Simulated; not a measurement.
`CCc1cccc(C(=O)O)c1` + CH₃SH → `CSC(=O)O` + `CCc1ccccc1`  (substitution at a C–C bond)

Calculated with an electronic-structure code (gas phase, PBE0-D4/def2-TZVP geometries, no zero-point term in ΔE). CCSD(T)/CBS is the MP2 limit (def2-TZVPP, def2-QZVPP) plus CCSD(T) − MP2 in def2-TZVPP, frozen cores. This one scheme is used for every species. Functionals use def2-TZVPP. B3LYP here is the variant with VWN-RPA as its local correlation; programs differ in this. One conformer a species, not always the lowest.

CCSD(T)/CBS gives +3.5 kcal/mol.

Problem. Another level gave +2.8 kcal/mol. Which?
A. revPBE/def2-TZVPP
B. SCS-MP2/def2-TZVPP
C. B3LYP-D4/def2-TZVPP
D. BLYP-D4/def2-TZVPP

Solution. C. B3LYP-D4 2.8, BLYP-D4 1.5, SCS-MP2/def2-TZVPP 4.2, revPBE 0.5 kcal/mol.

Largest T1 diagnostic among the species: 0.015.

From PBE to PBE0 (25 % exact exchange), in def2-TZVPP and without D4, ΔE moves by +1.5 kcal/mol. Leaving LDA and LC-ωPBE aside and taking each functional with its dispersion term where it has one, the values, not all of them listed here, spread over 3.2 kcal/mol, from revPBE-D4 to BHLYP-D4. LDA lies +1.4 kcal/mol from PBE without D4. At CCSD(T), def2-SVP lies +3.4 kcal/mol from the extrapolated value and def2-TZVPP +1.0 kcal/mol.

CCSD(T)/CBS has its own doubt, a few kJ/mol and more with outer-core shells, so smaller differences from it don't rank the levels.

Wall times of runs on species here (6 to 21 atoms): BLYP-D4/def2-TZVPP single point (4 runs), 0.3 to 7 s each on 2 to 4 threads, plus one NVIDIA H100 GPU for 2 of the runs; PBE0-D4/def2-TZVP vibrational analysis (2 runs), 7.5 s to 3.2 min each on 2 to 4 threads. They ran on various AMD EPYC, Arm Neoverse and Intel Xeon processors (where recorded). Some hosts and some GPUs were shared with other jobs. The program was a development build.
